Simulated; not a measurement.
**Molecular dynamics of CH$_{4}$AlCl$_{3}$**

input.yaml

```yaml
crystal:
  periodic: [false, false, false]
  atoms:
    - { symbol: Al, position_ang: [-0.819634, 0.551919, -0.274711] }
    - { symbol: C, position_ang: [0.489001, -0.895971, 0.279041] }
    - { symbol: Cl, position_ang: [-1.423653, 0.45148, -2.288168] }
    - { symbol: Cl, position_ang: [-2.21017, 1.063842, 1.218722] }
    - { symbol: H, position_ang: [1.06242, 0.623288, 0.103618] }
    - { symbol: Cl, position_ang: [1.054938, 2.060085, -0.136006] }
    - { symbol: H, position_ang: [1.363179, -1.184396, -0.327676] }
    - { symbol: H, position_ang: [0.738657, -0.975335, 1.348167] }
    - { symbol: H, position_ang: [-0.254637, -1.695012, 0.077114] }
basis:
  gaussian: { orbitals: def2-SVP }
hamiltonian:
  xc: b3lyp
  dispersion: d4
md:
  timestep: 0.5
  n_steps: 200
  ensemble: nve
  temperature: 300.0
  initial_velocities: maxwell_boltzmann
  seed: 9439
```

Launched with:

```bash
$ dft run input.yaml --threads 2 --pin off --max-ram 3072MiB --backend cpu --events-out ev --progress --plain --runs-dir out
```

It starts at the highest image of a converged band. Of that band: A vibrational analysis at the climbing image gives 2 clearly imaginary modes (760i, 84i cm⁻¹): a point of higher order, so a lower path passes nearby.

Output, in part (step lines, the closing report, with atoms numbered from 0):

```
md step     0: t =     0.00 fs  T =   300.0 K  F+E_penalty+E_count = -45258.78260417 eV  E_kin = 0.271446 eV  conserved = -45258.51115818 eV  (25 SCF iters)
[... lines left out ...]
Total energy: -45259.82230429 eV, -1663.2677914731 hartree
Atom 0 at    -0.940991     1.586141    -0.483419 Å, force    -1.753120    -2.775638    -0.069959 eV/Å
Atom 1 at     0.816663    -2.515282     0.679197 Å, force    -0.217606    -2.225572    -0.229678 eV/Å
Atom 2 at    -1.400155     0.331383    -2.202606 Å, force     0.255291     1.065943     0.674590 eV/Å
Atom 3 at    -2.117791     0.862501     1.180727 Å, force     0.469769     0.785410    -0.670933 eV/Å
Atom 4 at     1.404723    -3.455806     0.930702 Å, force    -0.566930     0.914627    -0.621747 eV/Å
Atom 5 at     0.909185     2.336680    -0.202391 Å, force     1.065547     0.859560     0.087325 eV/Å
Atom 6 at    -0.241128    -2.756002     0.451556 Å, force     0.221676     0.071894     0.549929 eV/Å
Atom 7 at     0.968983    -1.840734     1.472114 Å, force    -0.325228     1.059114     1.645353 eV/Å
Atom 8 at     1.171810    -1.990086    -0.172949 Å, force     0.850601     0.244663    -1.364881 eV/Å
Dipole moment:     0.024484     0.442487    -0.052179 e Å
```

The steps, from the saved trajectory:

```
time (fs)  T (K)  potential energy less start (eV)  conserved less start (meV/atom)
      0.0    300                             0.000                             0.00
      3.0    239                             0.056                             0.06
      6.0    180                             0.109                             0.05
      9.0    166                             0.122                             0.06
     12.0    207                             0.085                             0.06
     15.0    332                            -0.028                             0.07
     18.0    655                            -0.322                            -0.04
     21.0    642                            -0.307                             0.20
     24.0    969                            -0.608                            -0.30
     27.0    802                            -0.453                             0.11
     30.0   1335                            -0.938                            -0.20
     33.0   1464                            -1.052                             0.13
     36.0   1642                            -1.216                            -0.15
     39.0   1581                            -1.159                             0.05
     42.0   1668                            -1.240                            -0.20
     45.0   1667                            -1.238                            -0.19
     48.0   1672                            -1.242                            -0.09
     51.0   1609                            -1.185                            -0.08
     54.0   1491                            -1.078                            -0.01
     57.0   1460                            -1.049                             0.06
     60.0   1755                            -1.317                            -0.15
     63.0   1763                            -1.325                            -0.14
     66.0   1626                            -1.202                            -0.22
     69.0   1453                            -1.043                             0.02
     72.0   1580                            -1.159                            -0.15
     75.0   1491                            -1.078                            -0.01
     78.0   1327                            -0.930                            -0.07
     81.0   1261                            -0.870                            -0.05
     84.0   1438                            -1.030                            -0.06
     87.0   1612                            -1.189                            -0.24
     90.0   1388                            -0.985                            -0.03
     93.0   1368                            -0.968                            -0.18
     96.0   1293                            -0.898                             0.10
     99.0   1509                            -1.096                            -0.25
```

The run went to its last step. The conserved energy stayed within 0.42 meV per atom of its start (net change -0.13 meV per atom), so the integration is sound. The system heated up, since it started high on the potential surface and ran downhill. A run of 0.1 ps of so small a system gives no equilibrium averages. The orbitals stay closed-shell, which can raise the energy where a bond breaks towards radicals; this wasn't checked here.

The step under study would form Al1–Cl6, C2–H5 and break Al1–C2, H5–Cl6. These pairs go: Al1–Cl6 2.41 → 2.02 Å, C2–H5 1.63 → 1.14 Å, Al1–C2 2.03 → 4.61 Å, H5–Cl6 1.46 → 5.92 Å. In the last frame they stand as after the step (other bonds may differ from the relaxed reactants and products). It ends as AlCl3 + CH4. Pairs count as bonded within 1.25 times the sum of covalent radii (0.12 Å more for H–H).

Last frame:

```xyz
9
Properties=species:S:1:pos:R:3
Al -0.941 1.586 -0.483
C 0.817 -2.515 0.679
Cl -1.400 0.331 -2.203
Cl -2.118 0.863 1.181
H 1.405 -3.456 0.931
Cl 0.909 2.337 -0.202
H -0.241 -2.756 0.452
H 0.969 -1.841 1.472
H 1.172 -1.990 -0.173
```

Run time: 10 min on 2 threads of Arm Neoverse V1, with other jobs on the host, peak memory 0.25 GiB.
